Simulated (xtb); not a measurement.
xtb input (GFN2-xTB):

```bash
xtb mol.xyz --gfn 2 --ohess tight --chrg 0 --uhf 0
```
mol.xyz:
```
17

C     -1.71565043    -1.18829503    -0.36346355
C     -0.94086258     0.12872932    -0.42621475
C     -1.68871723     1.23533470     0.26775863
C     -0.74462232     0.57145127    -1.93630742
Si     0.76253910    -0.11375367     0.34660867
F      0.60313754    -0.55107692     1.83313950
F      1.60813081     1.20616616     0.28206672
F      1.53896164    -1.27644993    -0.37899591
H     -2.67066069    -1.08875812    -0.82514711
H     -1.89882076    -1.49852788     0.64370382
H     -1.21189021    -1.98094244    -0.88297211
H     -2.70878068     1.41359884    -0.11831891
H     -1.88302777     0.98088880     1.32749163
H     -1.13896730     2.22322011     0.24598881
H     -1.70796858     0.66087730    -2.38363406
H     -0.20974657    -0.24776731    -2.44380541
H     -0.22597427     1.49718584    -1.99826664
```

Output:

```
           -------------------------------------------------
          |                Calculation Setup                |
           -------------------------------------------------

           -------------------------------------------------
          |                 G F N 2 - x T B                 |
           -------------------------------------------------

        Reference                      10.1021/acs.jctc.8b01176
      * Hamiltonian:
        H0-scaling (s, p, d)           1.850000    2.230000    2.230000
        zeta-weighting                 0.500000
      * Dispersion:
        s8                             2.700000
        a1                             0.520000
        a2                             5.000000
        s9                             5.000000
      * Repulsion:
        kExp                           1.500000    1.000000
        rExp                           1.000000
      * Coulomb:
        alpha                          2.000000
        third order                    shell-resolved
        anisotropic                    true
        a3                             3.000000
        a5                             4.000000
        cn-shift                       1.200000
        cn-exp                         4.000000
        max-rad                        5.000000

          ...................................................
          :                      SETUP                      :
          :.................................................:
          :  # basis functions                  47          :
          :  # atomic orbitals                  46          :
          :  # shells                           26          :
          :  # electrons                        50          :
          :  max. iterations                   250          :
          :  Hamiltonian                  GFN2-xTB          :
          :  restarted?                      false          :
          :  GBSA solvation                  false          :
          :  PC potential                    false          :
          :  electronic temp.          300.0000000     K    :
          :  accuracy                    1.0000000          :
          :  -> integral cutoff          0.2500000E+02      :
          :  -> integral neglect         0.1000000E-07      :
          :  -> SCF convergence          0.1000000E-05 Eh   :
          :  -> wf. convergence          0.1000000E-03 e    :
          :  Broyden damping             0.4000000          :
          :  net charge                          0          :
          :  unpaired electrons                  0          :
          ...................................................

 iter      E             dE          RMSdq      gap      omega  full diag
   1    -29.4365542 -0.294366E+02  0.449E+00    9.12       0.0  T
   2    -29.5088414 -0.722873E-01  0.243E+00    7.73       1.0  T
   3    -29.5111827 -0.234121E-02  0.101E+00    7.90       1.0  T
   4    -29.5172009 -0.601822E-02  0.459E-01    7.23       1.0  T
   5    -29.5184584 -0.125754E-02  0.215E-01    7.40       1.0  T
   6    -29.5184710 -0.125452E-04  0.735E-02    7.42       1.0  T
[...]
eigval :       -0.00    -0.00    -0.00     0.00     0.00     0.00
eigval :       28.10   106.14   106.20   197.39   197.43   207.32
eigval :      226.60   259.68   259.93   297.33   297.36   385.92
eigval :      396.41   396.46   615.91   837.23   905.52   914.39
eigval :      914.52   970.68   971.01   971.13  1039.23  1039.25
eigval :     1213.66  1213.78  1250.79  1412.33  1412.37  1434.72
eigval :     1490.84  1493.30  1493.33  1506.82  1506.88  1511.49
eigval :     3017.56  3017.72  3023.80  3027.73  3033.56  3033.64
eigval :     3039.07  3039.39  3039.41
 reduced masses (amu)
   1: 12.93   2: 14.35   3: 17.14   4: 17.33   5: 13.97   6: 17.90   7: 13.54   8: 16.10
   9: 16.10  10: 16.44  11: 16.44  12:  1.10  13: 15.44  14:  2.45  15:  2.45  16: 13.61
  17: 13.61  18: 16.51  19:  9.41  20:  9.41  21: 12.03  22: 19.38  23: 10.43  24: 23.34
  25: 23.34  26:  2.87  27:  5.58  28:  5.58  29:  3.98  30:  3.98  31:  8.87  32:  8.87
  33:  8.44  34:  2.96  35:  2.96  36:  2.90  37:  1.58  38:  1.59  39:  1.59  40:  1.55
  41:  1.55  42:  1.57  43:  1.86  44:  1.86  45:  1.84  46:  1.97  47:  1.88  48:  1.88
  49:  1.35  50:  1.40  51:  1.39
 IR intensities (km·mol⁻¹)
   1:  0.23   2:  0.43   3:  0.42   4:  0.31   5:  0.59   6:  0.22   7:  0.00   8:  1.63
   9:  1.66  10: 10.57  11: 10.56  12:  0.00  13: 52.88  14:  1.85  15:  1.76  16: 15.52
  17: 15.59  18: 46.64  19:  8.57  20:  8.61  21:  5.12  22:142.68  23:106.47  24:269.38
  25:269.40  26:  0.02  27:  2.64  28:  2.68  29:  2.33  30:  2.46  31:  2.99  32:  3.01
  33:  0.02  34:  3.95  35:  4.06  36:  0.82  37:  0.00  38:  0.57  39:  0.51  40:  4.95
  41:  4.99  42:  9.95  43:  0.36  44:  0.37  45:104.21  46:  0.02  47: 19.79  48: 20.19
  49: 15.26  50: 48.98  51: 47.65
 Raman intensities (Ä⁴*amu⁻¹)
   1:  0.00   2:  0.00   3:  0.00   4:  0.00   5:  0.00   6:  0.00   7:  0.00   8:  0.00
   9:  0.00  10:  0.00  11:  0.00  12:  0.00  13:  0.00  14:  0.00  15:  0.00  16:  0.00
  17:  0.00  18:  0.00  19:  0.00  20:  0.00  21:  0.00  22:  0.00  23:  0.00  24:  0.00
  25:  0.00  26:  0.00  27:  0.00  28:  0.00  29:  0.00  30:  0.00  31:  0.00  32:  0.00
  33:  0.00  34:  0.00  35:  0.00  36:  0.00  37:  0.00  38:  0.00  39:  0.00  40:  0.00
  41:  0.00  42:  0.00  43:  0.00  44:  0.00  45:  0.00  46:  0.00  47:  0.00  48:  0.00
  49:  0.00  50:  0.00  51:  0.00
 output can be read by thermo (or use thermo option).
 writing <g98.out> molden fake output.
 recommended (thermochemical) frequency scaling factor: 1.0
           -------------------------------------------------
          |             Thermodynamic Functions             |
           -------------------------------------------------

c3v symmetry found (for desy threshold:  0.10E+00) used in thermo

          ...................................................
          :                      SETUP                      :
          :.................................................:
          :  # frequencies                          45      :
          :  # imaginary freq.                       0      :
          :  linear?                             false      :
          :  only rotor calc.                    false      :
          :  symmetry                              c3v      :
          :  rotational number                       3      :
          :  scaling factor                  1.0000000      :
          :  rotor cutoff                   50.0000000 cm⁻¹ :
Note: The following floating-point exceptions are signalling: IEEE_UNDERFLOW_FLAG IEEE_DENORMAL
normal termination of xtb
          :  imag. cutoff                  -20.0000000 cm⁻¹ :
          :.................................................:

    mode    ω/cm⁻¹     T·S(HO)/kcal·mol⁻¹    T·S(FR)/kcal·mol⁻¹   T·S(vib)
   ------------------------------------------------------------------------
       1     28.10    -1.77670 (  9.07%)    -1.22672 ( 90.93%)    -1.27662
       2    106.14    -0.99531 ( 95.31%)    -0.83342 (  4.69%)    -0.98771
       3    106.20    -0.99497 ( 95.32%)    -0.83324 (  4.68%)    -0.98740
       4    197.39    -0.64320 ( 99.59%)    -0.64969 (  0.41%)    -0.64323
       5    197.43    -0.64309 ( 99.59%)    -0.64963 (  0.41%)    -0.64311
       6    207.32    -0.61632 ( 99.66%)    -0.63515 (  0.34%)    -0.61639
       7    226.60    -0.56819 ( 99.76%)    -0.60881 (  0.24%)    -0.56828
       8    259.68    -0.49610 ( 99.86%)    -0.56846 (  0.14%)    -0.49620
       9    259.93    -0.49560 ( 99.86%)    -0.56817 (  0.14%)    -0.49570
      10    297.33    -0.42691 ( 99.92%)    -0.52835 (  0.08%)    -0.42699
      11    297.36    -0.42687 ( 99.92%)    -0.52833 (  0.08%)    -0.42695
   ------------------------------------------------------------------------

   temp. (K)  partition function   enthalpy   heat capacity  entropy
                                   cal/mol     cal/K/mol   cal/K/mol   J/K/mol
 298.15  VIB  0.200E+04             4973.393     29.751     30.063
         ROT  0.152E+06              888.752      2.981     26.687
         INT  0.304E+09             5862.145     32.732     56.750
         TR   0.164E+28             1481.254      4.968     40.749
         TOT                        7343.3991    37.6997    97.4990   407.9357

       T/K    H(0)-H(T)+PV         H(T)/Eh          T*S/Eh         G(T)/Eh
   ------------------------------------------------------------------------
    298.15    0.117025E-01    0.140996E+00    0.463249E-01    0.946712E-01
   ------------------------------------------------------------------------

         :::::::::::::::::::::::::::::::::::::::::::::::::::::
         ::                  THERMODYNAMIC                  ::
         :::::::::::::::::::::::::::::::::::::::::::::::::::::
         :: total free energy         -29.173020251727 Eh   ::
         ::.................................................::
         :: total energy              -29.267691415397 Eh   ::
         :: zero point energy           0.129293624872 Eh   ::
         :: G(RRHO) w/o ZPVE           -0.034622461202 Eh   ::
         :: G(RRHO) contrib.            0.094671163670 Eh   ::
         :::::::::::::::::::::::::::::::::::::::::::::::::::::

optimized geometry written to: xtbopt.xyz

           -------------------------------------------------
          | TOTAL ENERGY              -29.267691415397 Eh   |
          | TOTAL ENTHALPY            -29.126695339107 Eh   |
          | TOTAL FREE ENERGY         -29.173020251727 Eh   |
          | GRADIENT NORM               0.000198678039 Eh/α |
          | HOMO-LUMO GAP               7.250378105244 eV   |
           -------------------------------------------------

------------------------------------------------------------------------
------------------------------------------------------------------------
 total:
 SCF:
 ANC optimizer:
 analytical hessian:
```
